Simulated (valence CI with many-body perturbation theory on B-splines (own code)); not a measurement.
# Fl LXXXIII: electric-dipole lines

Computed by valence CI with perturbative core correlation (CI+MBPT): four valence electrons over a frozen Dirac-Fock core [Ar] 3d10, a basis of 11 s, 11 p, 10 d, 8 f, 5 g, 2 h functions for each j, with the one-electron correlation potential Σ1 (screened to all orders), the two-electron term Σ2, the three-electron term Σ3, Breit, model QED; selected single and double excitations, second order for the rest, scaled by the run's own slope (own B-spline code, finite nucleus).

No measured spectrum was set against this ion. As an estimate, large intervals hold to a few tenths of a per cent, small ones and those within an open d or f shell to about a per cent. Among the levels kept, up to 600 cm⁻¹ of a level comes from second order outside the variational space, and about a tenth of that is noise between levels of different J, which matters for small intervals. The list stops below the first excitations out of the core. The start configuration was taken from a lighter ion of the sequence.

Lines 201 to 250 of 600 in falling wavelength, among levels below 3326.8 eV, chosen from the strongest by gf and those to the six lowest levels. Wavelengths and rates use the calculated energies. Electric multipoles are in the length gauge with retardation, E1 and E2 with the static RPA response of the core. Weak lines are less certain than strong ones. Lines between different terms over intervals too small for the method are left out, as are lines whose strength nearly cancels. The highest levels of a list are the least certain.

Levels are named by their leading jj configuration (3d3/2^4 stands for four electrons in 3d with j = 3/2), which in mixed levels can hold well under half, so a name can repeat and another be missing. Letters in brackets count levels of one name in rising energy.

| λ vac (nm) | Upper | Lower | A (s⁻¹) | log gf | Branch % |
| --- | --- | --- | --- | --- | --- |
| 2.548 | (4s 4p1/2 4d3/2 4d5/2) J=2 [d] | (4s 4p1/2 4p3/2 4d3/2) J=2 [d] | 6.36e+11 | -0.51 | 1.6 |
| 2.545 | (4s 4p1/2 4d3/2 4d5/2) J=3 [b] | (4s 4p1/2 4p3/2 4d3/2) J=3 [b] | 2.27e+11 | -0.81 | 3.0 |
| 2.536 | (4s^2 4p3/2 4f5/2) J=3 | (4s^2 4p3/2 4d3/2) J=3 | 6.85e+11 | -0.34 | 2.6 |
| 2.536 | (4s 4p1/2 4d5/2^2) J=4 | (4s 4p1/2 4p3/2 4d5/2) J=3 [b] | 7.34e+11 | -0.20 | 7.1 |
| 2.535 | (4s 4p1/2 4p3/2 4f5/2) J=3 [b] | (4s 4p1/2 4p3/2 4d3/2) J=3 [c] | 1.09e+11 | -1.13 | 0.6 |
| 2.529 | (4s 4p1/2 4p3/2 4d5/2) J=1 [b] | (4s 4p1/2 4p3/2^2) J=1 [b] | 4.85e+11 | -0.86 | 2.8 |
| 2.526 | (4s^2 4d5/2^2) J=2 | (4s^2 4p3/2 4d5/2) J=1 | 1.61e+12 | -0.11 | 29.3 |
| 2.523 | (4s 4p1/2 4d3/2 4d5/2) J=1 [b] | (4s 4p1/2 4p3/2 4d3/2) J=1 [c] | 3.35e+11 | -1.02 | 6.6 |
| 2.521 | (4s 4p1/2 4d3/2 4d5/2) J=3 [b] | (4s 4p1/2 4p3/2 4d3/2) J=2 [b] | 4.91e+11 | -0.48 | 6.4 |
| 2.520 | (4s 4p1/2 4d3/2 4d5/2) J=2 [b] | (4s 4p1/2 4p3/2 4d3/2) J=1 [b] | 2.20e+11 | -0.98 | 4.4 |
| 2.517 | (4s 4p1/2 4d3/2 4d5/2) J=5 | (4s 4p1/2 4p3/2 4d3/2) J=4 | 2.39e+11 | -0.60 | 59.9 |
| 2.515 | (4s^2 4d5/2^2) J=4 | (4s^2 4p3/2 4d5/2) J=3 | 4.40e+12 | 0.57 | 77.1 |
| 2.513 | (4s 4p1/2 4p3/2 4d5/2) J=1 [b] | (4s 4p1/2 4p3/2^2) J=2 [b] | 3.82e+11 | -0.96 | 2.2 |
| 2.512 | (4s 4p1/2 4p3/2 4d5/2) J=3 [a] | (4s 4p1/2 4p3/2^2) J=3 | 1.43e+11 | -1.02 | 3.7 |
| 2.512 | (4p1/2^2 4p3/2 4d5/2) J=2 | (4p1/2^2 4p3/2^2) J=2 | 1.41e+12 | -0.18 | 6.9 |
| 2.510 | (4s 4p1/2 4d3/2 4d5/2) J=3 [a] | (4s 4p1/2 4p3/2 4d3/2) J=3 [a] | 6.60e+11 | -0.36 | 13.9 |
| 2.509 | (4s 4p1/2 4d3/2 4d5/2) J=2 [b] | (4s 4p1/2 4p3/2 4d3/2) J=3 [b] | 1.83e+11 | -1.06 | 3.7 |
| 2.506 | (4s 4p1/2 4d3/2 4d5/2) J=0 | (4s 4p1/2 4p3/2 4d3/2) J=1 [c] | 1.06e+12 | -1.00 | 21.6 |
| 2.505 | (4s 4p1/2 4p3/2 4d5/2) J=1 [a] | (4s 4p1/2 4p3/2^2) J=0 | 8.81e+11 | -0.60 | 26.6 |
| 2.503 | (4s 4p1/2^2 4d5/2) J=2 | (4s 4p1/2^2 4p3/2) J=1 | 2.04e+12 | -0.02 | 79.9 |
| 2.502 | (4s 4p1/2 4d3/2 4d5/2) J=1 [b] | (4s 4p1/2 4p3/2 4d3/2) J=1 [b] | 1.19e+12 | -0.47 | 23.5 |
| 2.501 | (4s 4p1/2 4p3/2 4f5/2) J=3 [b] | (4s 4p1/2 4p3/2 4d3/2) J=3 [b] | 4.51e+11 | -0.53 | 2.4 |
| 2.498 | (4s 4p1/2 4p3/2 4f5/2) J=2 [b] | (4s 4p1/2 4p3/2 4d3/2) J=2 [c] | 7.16e+11 | -0.48 | 3.6 |
| 2.497 | (4s 4p1/2 4d5/2^2) J=4 | (4s 4p1/2 4p3/2 4d5/2) J=3 [a] | 2.39e+12 | 0.30 | 23.2 |
| 2.497 | (4s 4p1/2 4d3/2 4d5/2) J=4 [a] | (4s 4p1/2 4p3/2 4d3/2) J=3 [a] | 3.32e+11 | -0.55 | 11.5 |
| 2.493 | (4s^2 4p1/2 4f5/2) J=2 | (4s^2 4p1/2 4d3/2) J=1 | 1.34e+12 | -0.20 | 77.5 |
| 2.492 | (4s^2 4p3/2 4d5/2) J=2 | (4s^2 4p3/2^2) J=2 | 1.72e+12 | -0.10 | 94.1 |
| 2.491 | (4s^2 4d5/2^2) J=2 | (4s^2 4p3/2 4d5/2) J=3 | 6.42e+11 | -0.53 | 11.7 |
| 2.491 | (4s 4p1/2 4d3/2 4d5/2) J=1 [c] | (4s 4p1/2 4p3/2 4d3/2) J=1 [d] | 1.52e+12 | -0.37 | 2.7 |
| 2.485 | (4s 4p1/2 4d3/2 4d5/2) J=2 [b] | (4s 4p1/2 4p3/2 4d3/2) J=2 [b] | 1.39e+12 | -0.19 | 28.1 |
| 2.485 | (4s 4p1/2 4d3/2 4d5/2) J=0 | (4s 4p1/2 4p3/2 4d3/2) J=1 [b] | 1.43e+12 | -0.88 | 28.9 |
| 2.484 | (4s 4p1/2 4d3/2 4d5/2) J=3 [a] | (4s 4p1/2 4p3/2 4d3/2) J=2 [a] | 4.59e+11 | -0.53 | 9.7 |
| 2.482 | (4s 4p1/2 4d3/2 4d5/2) J=4 [b] | (4s 4p1/2 4p3/2 4d3/2) J=4 | 3.88e+11 | -0.49 | 6.3 |
| 2.479 | (4s 4p1/2 4p3/2 4f5/2) J=1 [c] | (4s 4p1/2 4p3/2 4d3/2) J=0 [b] | 1.71e+12 | -0.33 | 4.4 |
| 2.478 | (4s^2 4d3/2 4f5/2) J=2 | (4s^2 4d3/2^2) J=2 | 1.01e+12 | -0.33 | 1.7 |
| 2.477 | (4s^2 4p1/2 4d5/2) J=2 | (4s^2 4p1/2 4p3/2) J=2 | 3.21e+11 | -0.83 | 11.6 |
| 2.476 | (4s 4p1/2 4p3/2 4f5/2) J=2 [d] | (4s 4p1/2 4p3/2 4d3/2) J=1 [d] | 2.42e+12 | 0.05 | 5.5 |
| 2.474 | (4s 4p1/2 4p3/2 4d5/2) J=3 [b] | (4s 4p1/2 4p3/2^2) J=3 | 1.64e+12 | 0.02 | 19.4 |
| 2.473 | (4s 4p1/2 4p3/2 4d5/2) J=2 [a] | (4s 4p1/2 4p3/2^2) J=2 [a] | 1.66e+12 | -0.12 | 22.7 |
| 2.473 | (4s^2 4p3/2 4f5/2) J=2 | (4s^2 4p3/2 4d3/2) J=2 | 1.38e+12 | -0.20 | 4.7 |
| 2.471 | (4s 4p1/2 4p3/2 4d5/2) J=1 [c] | (4s 4p1/2 4p3/2^2) J=1 [b] | 6.13e+11 | -0.77 | 4.1 |
| 2.470 | (4p1/2^2 4p3/2 4d5/2) J=1 | (4p1/2^2 4p3/2^2) J=0 | 2.14e+12 | -0.23 | 11.0 |
| 2.470 | (4s 4p1/2 4p3/2 4d5/2) J=0 | (4s 4p1/2 4p3/2^2) J=1 [b] | 2.43e+12 | -0.65 | 42.8 |
| 2.468 | (4s 4p1/2 4d3/2 4d5/2) J=1 [b] | (4s 4p1/2 4p3/2 4d3/2) J=2 [b] | 6.76e+11 | -0.73 | 13.4 |
| 2.464 | (4s^2 4p1/2 4d5/2) J=3 | (4s^2 4p1/2 4p3/2) J=2 | 2.35e+12 | 0.17 | 100.0 |
| 2.462 | (4s 4p1/2 4d3/2 4d5/2) J=2 [a] | (4s 4p1/2 4p3/2 4d3/2) J=2 [a] | 1.22e+12 | -0.26 | 31.0 |
| 2.460 | (4s 4p1/2 4p3/2 4f5/2) J=1 [b] | (4s 4p1/2 4p3/2 4d3/2) J=1 [c] | 1.02e+12 | -0.56 | 25.3 |
| 2.460 | (4s 4p1/2 4p3/2 4d5/2) J=2 [c] | (4s 4p1/2 4p3/2^2) J=1 [b] | 5.36e+11 | -0.61 | 1.8 |
| 2.458 | (4s 4p1/2 4d3/2 4d5/2) J=3 [b] | (4s 4p1/2 4p3/2 4d3/2) J=4 | 1.26e+11 | -1.10 | 1.6 |
| 2.457 | (4s 4p1/2 4d3/2 4d5/2) J=2 [a] | (4s 4p1/2 4p3/2 4d3/2) J=1 [a] | 5.66e+11 | -0.59 | 14.4 |

How does gf follow from A for the line at 2.484 nm?

gf = 1.4992 × (2J+1)_upper × A / σ², with σ = 4026151 cm⁻¹ and 2J+1 = 7: gf = 0.297.

The calculation behind this took 1.7 min on one thread of Intel Xeon 6975P-C (Granite Rapids). The host was shared with other jobs, which can slow a run.
